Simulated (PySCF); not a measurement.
The aim was a calculation of F2Sr, charge -1, doublet, at a GFN2-xTB geometry (such geometries of metal compounds can be far from the true shape) (a state made from the parent by changing its charge; the spin is typed, not shown lowest) (core potentials on Sr) (in this run its highest filled SCF level lies above zero, so its values depend strongly on the basis, on diffuse functions most of all) with CAMB3LYP/def2-SVP, TDA in PySCF.

Input for PySCF:
```python
from pyscf import gto, scf, dft, tdscf

mol = gto.M(
    atom='''
Sr    0.07648453    0.00420112   -0.01095842
F    -0.42259801    1.47025293   -1.23238264
F     0.09966334   -1.48799101    1.27865152
''',
    basis='def2-svp',
    ecp={'Sr': 'def2-svp'},
    charge=-1,
    spin=1,
    verbose=4,
)

mf = dft.UKS(mol)
mf.xc = 'camb3lyp'
mf.kernel()
td = mf.TDA()
td.nstates = 5
td.max_cycle = 1
td.kernel()
td.analyze(verbose=3)
```

Output, abridged:

```

becke partition: Becke, JCP 88, 2547 (1988); DOI:10.1063/1.454033
pruning grids: <function nwchem_prune>
grids dens level: 3
symmetrized grids: False
atomic radii adjust function: <function treutler_atomic_radii_adjust>
small_rho_cutoff = 0
Set gradient conv threshold to 3.16228e-05
tot grids = 50440
init E= -218.199307437348

cycle= 1 E= -229.450942540212  delta_E= -11.3  |g|= 1.29  |ddm|= 4.26
cycle= 2 E= -228.463954922938  delta_E= 0.987  |g|= 2.21  |ddm|= 4.15
cycle= 3 E= -230.257076295608  delta_E= -1.79  |g|= 0.23  |ddm|= 1.65
cycle= 4 E= -230.276510037098  delta_E= -0.0194  |g|= 0.0263  |ddm|= 0.261
cycle= 5 E= -230.277065490418  delta_E= -0.000555  |g|= 0.00384  |ddm|= 0.0904
cycle= 6 E= -230.277127527392  delta_E= -6.2e-05  |g|= 0.00154  |ddm|= 0.0323
cycle= 7 E= -230.27714283865  delta_E= -1.53e-05  |g|= 0.000503  |ddm|= 0.0201
cycle= 8 E= -230.27714487611  delta_E= -2.04e-06  |g|= 0.000194  |ddm|= 0.00754
cycle= 9 E= -230.277145100799  delta_E= -2.25e-07  |g|= 0.000131  |ddm|= 0.00243
cycle= 10 E= -230.277145126444  delta_E= -2.56e-08  |g|= 4.77e-05  |ddm|= 0.000762
cycle= 11 E= -230.277145128774  delta_E= -2.33e-09  |g|= 1.26e-05  |ddm|= 0.000179
cycle= 12 E= -230.277145129577  delta_E= -8.03e-10  |g|= 3.92e-06  |ddm|= 0.000147
Extra cycle  E= -230.277145129662  delta_E= -8.54e-11  |g|= 3.13e-06  |ddm|= 2.61e-05
converged SCF energy = -230.277145129662  <S^2> = 0.75020801  2S+1 = 2.000208

******** <class 'pyscf.tdscf.uks.TDA'> for <class 'pyscf.dft.uks.UKS'> ********
nstates = 5
deg_eia_thresh = 1.000e-03
wfnsym = None
conv_tol = 1e-05
eigh lindep = 1e-12
eigh level_shift = 0
eigh max_cycle = 1

TD-SCF states [0, 1, 2, 3, 4] not converged.
Excitation energies (eV)
[1.63763928 1.68558067 2.13523912 2.14509142 2.90598459]

** Excitation energies and oscillator strengths **
Excited State   1:      1.63764 eV    757.09 nm  f=0.4659
Excited State   2:      1.68558 eV    735.56 nm  f=0.4330
Excited State   3:      2.13524 eV    580.66 nm  f=0.0260
Excited State   4:      2.14509 eV    577.99 nm  f=0.0347
Excited State   5:      2.90598 eV    426.65 nm  f=0.3307
```

Why isn't this the intended calculation, and what should change?

td.max_cycle is too small. The run doesn't converge: `TD-SCF states [0, 1, 2, 3, 4] not converged.`. Mend: leave the default.
```diff
 td.nstates = 5
-td.max_cycle = 1
 td.kernel()
```
The SCF energy is -230.27715 Eh in both runs. In the mended run the five excited states converge too, the lowest at 1.576 eV (f = 0.41) instead of the unconverged 1.638 eV (f = 0.47).
